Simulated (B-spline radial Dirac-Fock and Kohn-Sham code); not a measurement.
**Photoionisation of californium ions at Mo Kα (17479.3 eV)**

Calculated with an atomic code on a B-spline grid, using the independent-particle Dirac-Slater model, thresholds from Dirac-Fock. Cross sections in kb; a dash marks an empty subshell or a threshold above the photon energy.

| ion | configuration | total | 3s | 4s | 5f5/2 | 5f7/2 | 6p3/2 |
| --- | --- | --- | --- | --- | --- | --- | --- |
| Cf | [Rn] 5f10 7s2 | 21.14 | 2.17 | 0.656 | 0.00686 | 0.00770 | 0.0467 |
| Cf³⁺ | [Rn] 5f9 | 21.15 | 2.17 | 0.656 | 0.00657 | 0.00746 | 0.0525 |
| Cf⁴⁺ | [Rn] 5f8 | 21.16 | 2.17 | 0.656 | 0.00618 | 0.00704 | 0.0572 |
| Cf⁷⁺ | [Rn] 5f5 | 21.20 | 2.17 | 0.657 | 0.00451 | 0.00520 | 0.0719 |
